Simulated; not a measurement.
Values are calculated unless marked as measured or tabulated.
Coherent X-ray form factor from a spherical all-electron density. Code: a radial shooting solver on a logarithmic mesh with Libxc functionals. Model: scalar-relativistic Kohn-Sham, exchange-only LDA, spin-polarised, spherical densities, point nucleus.

sin(theta)/lambda (1/angstrom),f0 (electrons)
0.05,83.176
0.1,80.874
0.15,77.526
0.2,73.645
0.25,69.654
0.3,65.814
0.4,58.918
0.5,53.000
0.6,47.868
0.8,39.593
1,33.347
1.25,27.251
1.5,22.494
2,16.532

The species is in the configuration that NIST lists as its ground one. Which atom or ion scatters so?

Answer. The radium ion Ra4+, [Hg] 6p4. Extrapolating in s^2 from the first two rows gives f0(0) = 83.9, near the electron count 84; among species with that count, the fall with angle is slower the higher Z, and the table is that of Z = 88; from so few rows the species is fixed only to a neighbour or two.

The calculation behind this took 0.31 s of wall time on one thread (processor not recorded).
